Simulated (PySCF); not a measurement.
Job file and geometry (Å, from GFN2-xTB) of an NMR shielding run on `CC(=O)[C@@H]([SiH3])[GeH2][SiH3]`, C$_{3}$H$_{12}$GeOSi$_{2}$, GIAO PBE0/pcSseg-1 NMR shielding, non-relativistic, gas phase (PySCF); density fitting, a coarse starting grid and PySCF grid level 2 are the driver's defaults:

```
$ OMP_NUM_THREADS=1 python probes_run.py task.json out

{"job": {"kind": "nmr", "xc": "PBE0", "basis": "pcSseg-1"}, "charge": 0, "multiplicity": 1}
C     -1.249888     1.743052    -1.167822
C     -0.395559     0.546429    -0.840759
O      0.492733     0.166157    -1.584008
C     -0.640845    -0.157118     0.424733
Si    -1.981241    -1.488581     0.144657
Ge     1.122159    -1.020711     0.839232
Si     2.919124     0.456021     0.563242
H     -0.885405     2.595408    -0.595150
H     -1.175938     1.980905    -2.226310
H     -2.286192     1.563916    -0.892416
H     -1.007224     0.520410     1.198268
H     -1.586639    -2.378477    -0.942998
H     -2.157475    -2.212923     1.404057
H     -3.232465    -0.801075    -0.205486
H      0.941809    -1.577174     2.251084
H      1.190531    -2.298690     0.037457
H      2.454839     1.829952     0.788798
H      3.956668     0.177544     1.561036
H      3.511203     0.364205    -0.765078
```

Problem. What does the program print?

Solution. 
```
coarse grid: 70624 points
cycle   1  E = -2851.5827565688  dE = -1.357e-01  |g| = 1.142e+00  |ddm| = 3.973e+00
cycle   2  E = -2851.1650679647  dE =  4.177e-01  |g| = 1.811e+00  |ddm| = 2.726e+00
cycle   3  E = -2851.7103890534  dE = -5.453e-01  |g| = 4.351e-01  |ddm| = 2.357e+00
cycle   4  E = -2851.7434983987  dE = -3.311e-02  |g| = 8.661e-02  |ddm| = 3.901e-01
cycle   5  E = -2851.7445732270  dE = -1.075e-03  |g| = 2.301e-02  |ddm| = 9.308e-02
cycle   6  E = -2851.7447053830  dE = -1.322e-04  |g| = 7.211e-03  |ddm| = 2.942e-02
cycle   7  E = -2851.7447168230  dE = -1.144e-05  |g| = 1.610e-03  |ddm| = 7.706e-03
cycle   8  E = -2851.7447174251  dE = -6.021e-07  |g| = 4.269e-04  |ddm| = 2.495e-03
final grid: 146192 points
cycle   9  E = -2851.7447128901  dE = -3.432e-08  |g| = 7.172e-04  |ddm| = 2.851e-03
cycle  10  E = -2851.7447126063  dE =  2.838e-07  |g| = 1.422e-03  |ddm| = 1.885e-03
cycle  11  E = -2851.7447129913  dE = -3.850e-07  |g| = 1.265e-04  |ddm| = 1.275e-03
cycle  12  E = -2851.7447129944  dE = -3.086e-09  |g| = 1.442e-05  |ddm| = 1.106e-04
cycle  13  E = -2851.7447129945  dE = -2.547e-11  |g| = 4.820e-06  |ddm| = 1.854e-05
converged SCF energy = -2851.7447129945

GIAO shielding tensors (ppm)
atom      isotropic    diamagn.    paramagn.     s11        s22        s33       span
  0 C      155.800     252.385     -96.585    134.068    141.787    191.544     57.477
  1 C      -33.442     253.337    -286.780   -115.835    -90.316    105.824    221.659
  2 O     -312.246     405.831    -718.077   -831.868   -400.337    295.468   1127.336
  3 C      152.468     263.041    -110.574    120.656    137.604    199.143     78.487
  4 Si     408.653     880.816    -472.163    359.872    402.078    464.009    104.137
  5 Ge    1576.853    2758.051   -1181.198   1467.480   1556.851   1706.228    238.747
  6 Si     455.370     879.785    -424.415    444.989    449.771    471.349     26.360
  7 H       29.587      30.567      -0.980     26.616     28.486     33.660      7.044
  8 H       29.618      29.483       0.135     25.906     27.494     35.454      9.548
  9 H       29.043      31.053      -2.010     24.972     30.071     32.087      7.115
 10 H       29.392      36.083      -6.691     26.475     28.577     33.124      6.649
 11 H       27.801      29.911      -2.111     23.974     26.736     32.693      8.719
 12 H       27.520      29.683      -2.163     23.781     25.881     32.899      9.118
 13 H       27.309      29.549      -2.239     23.242     25.862     32.825      9.583
 14 H       27.949      30.968      -3.018     20.936     23.350     39.562     18.626
 15 H       27.668      31.314      -3.645     21.166     23.414     38.425     17.259
 16 H       28.444      28.986      -0.542     24.160     27.468     33.703      9.543
 17 H       28.172      28.038       0.134     24.175     25.490     34.851     10.676
 18 H       27.946      28.339      -0.393     23.981     25.949     33.907      9.927
```

Relativistic effects, spin–orbit coupling among them, are left out; they matter for Ge and for the light atoms bonded to it.

Size and cost of the density-fitted run: 217 basis functions, 58 s wall time on 1 thread of an Arm Neoverse V1, shared host; peak memory 0.93 GiB.
